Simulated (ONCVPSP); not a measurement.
Building the ONCV potential for I (LDA (Perdew-Wang 92), scalar-relativistic).

I, optimised norm-conserving Vanderbilt (ONCV), made with ONCVPSP 4.0.1 (LDA (Perdew-Wang 92), scalar-relativistic). Core [Kr] 4d10, reference 5s2 5p4.5 (charge +0.5). Waves: 5s: rc 1.30 bohr, ncon 3, nbas 8, qcut 5.1 1/bohr, local; 5p: rc 2.05 bohr, ncon 3, nbas 8, qcut 3.9 1/bohr, 2 projectors, debl 1.6 Ha; d scattering state at 0.04 Ha: rc 2.10 bohr, ncon 4, nbas 9, qcut 4.9 1/bohr, 3 projectors, debl 1.3 Ha. Local part: the s channel. Core correction: Teter function, fcfact 5.5, rcfact 1.65.

(1) Is a potential produced?

Results:

(1) No. ONCVPSP 4.0.1 stopped with "ERROR pspot: first pseudo wave function has node, program will stop": the optimised pseudo-wave of the first projector has a node, so the radial equation cannot be inverted for a potential. It happened in the s channel.

The ONCVPSP run behind this lasted 0.3 s of wall time on one thread (processor not recorded).
